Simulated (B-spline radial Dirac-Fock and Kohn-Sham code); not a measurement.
## Dipole and non-dipole photoemission parameters of Fr 7s

System: the free francium atom, [Rn] 7s1; threshold 3.72 eV (orbital energy of the model). Calculated with an atomic code on a B-spline grid, using Dirac-Hartree-Slater photoionisation with a Latter tail; cross sections with all multipoles, angular parameters from the dipole term and its interference with E2.

The run's input, task.json:

```json
{"items": [{
  "Z": 87,
  "q": 0,
  "cfg": [[1, 0, 2], [2, 0, 2], [2, 1, 6], [3, 0, 2], [3, 1, 6], [3, 2, 10], [4, 0, 2], [4, 1, 6], [4, 2, 10], [4, 3, 14], [5, 0, 2], [5, 1, 6], [5, 2, 10], [6, 0, 2], [6, 1, 6], [7, 0, 1]],
  "A": 223,
  "rrms": 5.6951,
  "do": "xps",
  "hv": [55.7, 60, 66.1, 80, 100, 102.0, 118.0, 131.0, 148.0, 184.0, 223.0, 233.0, 300, 332.0, 369.0, 454.0, 642.0, 675.0, 1150.0, 1253.6, 1486.9, 2000, 2300.0, 2984.4, 3340.0, 4250.0, 4770.0, 6710.0, 7490.0, 8410.0],
  "edges": {"K": 101137.0, "L1": 18639.0, "L2": 17907.0, "L3": 15031.0, "M1": 4652.0, "M2": 4327.0, "M3": 3663.0, "M4": 3136.0, "M5": 3000.0, "N1": 1153.0, "N2": 980.0, "N3": 810.0, "N4": 603.0, "N5": 577.0, "N6": 268.0, "N7": 268.0, "O1": 234.0, "O2": 182.0, "O3": 140.0}
}]}
```

Launch: `python xray2_run.py task.json out`

| hν (eV) | σ (kb) | β | γ |
| --- | --- | --- | --- |
| 55.7 | 3.75 | -0.180 | -0.115 |
| 60 | 3.52 | -0.016 | -0.110 |
| 66.1 | 3.23 | 0.182 | -0.095 |
| 80 | 2.69 | 0.502 | -0.053 |
| 100 | ? | ? | ? |
| 102 | 2.06 | 0.793 | 0.010 |
| 118 | 1.74 | 0.927 | 0.048 |
| 131 | 1.54 | 1.011 | 0.075 |
| 148 | 1.34 | 1.100 | 0.108 |
| 184 | 1.03 | 1.238 | 0.170 |
| 223 | 0.813 | 1.336 | 0.226 |
| 233 | 0.769 | 1.356 | 0.238 |
| 300 | 0.554 | 1.456 | 0.309 |
| 332 | 0.485 | 1.491 | 0.336 |
| 369 | 0.422 | 1.524 | 0.363 |
| 454 | 0.319 | 1.582 | 0.415 |
| 642 | 0.196 | 1.659 | 0.485 |
| 675 | 0.183 | 1.669 | 0.494 |
| 1150 | 0.0822 | 1.750 | 0.538 |
| 1253.6 | 0.0718 | 1.760 | 0.536 |
| 1486.9 | 0.0547 | 1.778 | 0.523 |
| 2000 | 0.0339 | 1.805 | 0.471 |
| 2300 | 0.0271 | 1.816 | 0.436 |
| 2984.4 | 0.0176 | 1.835 | 0.350 |
| 3340 | 0.0146 | 1.842 | 0.304 |
| 4250 | 0.00964 | 1.856 | 0.193 |
| 4770 | 0.00788 | 1.862 | 0.137 |
| 6710 | 0.00429 | 1.876 | -0.029 |
| 7490 | 0.00351 | 1.880 | -0.077 |
| 8410 | 0.00283 | 1.884 | -0.121 |

Q: Give the values at 100 eV.

A: σ = 2.10 kb, β = 0.773, γ = 0.005. For an s subshell δ is negligible.
